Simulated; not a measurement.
`BB1CN1` + `C=CCN` → `BNCC=C` + `B1CN1`  (cleavage of the B–B bond)

Calculated with an electronic-structure code (gas phase, PBE0-D4/def2-TZVP geometries, no zero-point term in ΔE). CBS: MP2 limit from def2 TZ/QZ plus the TZ coupled-cluster correction, frozen cores. This one scheme is used for every species. Functionals use def2-TZVPP. Each species was taken in one conformer, which may not be the lowest.

```json
{"level": "ωB97M-V", "ΔE (kJ/mol)": "-166.9"}
{"level": "BLYP", "ΔE (kJ/mol)": "-159.1"}
{"level": "MP2/def2-SVP", "ΔE (kJ/mol)": "-188.4"}
{"level": "CCSD/def2-SVP", "ΔE (kJ/mol)": "-180.7"}
{"level": "CCSD(T)/def2-SVP", "ΔE (kJ/mol)": "-183.3"}
{"level": "HF/def2-TZVPP", "ΔE (kJ/mol)": "-160.3"}
{"level": "MP2/def2-TZVPP", "ΔE (kJ/mol)": "-170.9"}
{"level": "CCSD(T)/def2-TZVPP", "ΔE (kJ/mol)": "-165.2"}
```

Problem. What does CCSD(T)/CBS give? (Best estimate.)

Solution. The calculation gave: -164.1 kJ/mol. The listed levels differ from it by -2.8, 5.0, -24.3, -16.6, -19.2, 3.8, -6.8, -1.1 kJ/mol.

Largest T1 diagnostic among the species: 0.015.

Leaving LDA and LC-ωPBE aside and taking each functional with its dispersion term where it has one, the values, not all of them listed here, spread over 19.0 kJ/mol, from CAM-B3LYP-D4 to B97M-V. LDA lies −14.6 kJ/mol from PBE without D4. At CCSD(T), def2-SVP lies −19.2 kJ/mol from the extrapolated value and def2-TZVPP −1.1 kJ/mol.

CCSD(T)/CBS has its own doubt, a few kJ/mol and more with outer-core shells, so smaller differences from it don't rank the levels.

Wall-clock times of runs on species here (7 to 13 atoms): PBE0-D4/def2-TZVPP single point (4 runs), 1.1 to 2.7 s each; CAM-B3LYP-D4/def2-TZVPP single point (4 runs), 1.1 to 3.3 s each; wB97M-V/def2-TZVPP single point (4 runs), 3.2 to 11 s each; PBE0-D4/def2-TZVP vibrational analysis (4 runs), 29 s to 2.8 min each. They ran on 2 to 4 threads of Arm Neoverse V1 or Intel Xeon Platinum 8581C (where recorded). Some hosts were shared, and the program was a development build.
